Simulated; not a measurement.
The americium ion Am3+, 92 electrons, occupied as [Rn] 5f6. Calculated with a radial shooting solver on a logarithmic mesh with Libxc functionals: Dirac Kohn-Sham, PBE, spin-unpolarised, spherical densities, point nucleus; open shells fill j = l - 1/2 first.

Radial electron density D(r) = 4 pi r^2 rho(r):

r (bohr),D(r) (e/bohr)
0.0007119,18.06
0.0009496,26.12
0.001277,37.56
0.001716,52.86
0.002308,72.27
0.003078,94.42
0.004138,118.2
0.005564,138.5
0.00748,149.5
0.009977,147.7
0.01341,136.7
0.01803,131.2
0.02405,145.9
0.03234,175.1
0.04348,183.9
0.05845,159.8
0.07796,153.0
0.1048,179.3
0.1409,159.1
0.1895,114.8
0.2527,129.3
0.3398,112.4
0.4568,57.77
0.6142,43.57
0.8191,33.37
1.101,19.01
1.481,11.34
1.975,5.154
2.655,1.206
3.57,0.1269
4.799,0.004914

D(r) has 4 maxima, at r = 0.00823, 0.0401, 0.113, 0.276 bohr, and minima at 0.0172, 0.0708, 0.199 bohr, inside which lie 2.08, 10.87, 30.23 electrons.

The calculation behind this needed 0.23 s (wall time) on one thread (processor not recorded).
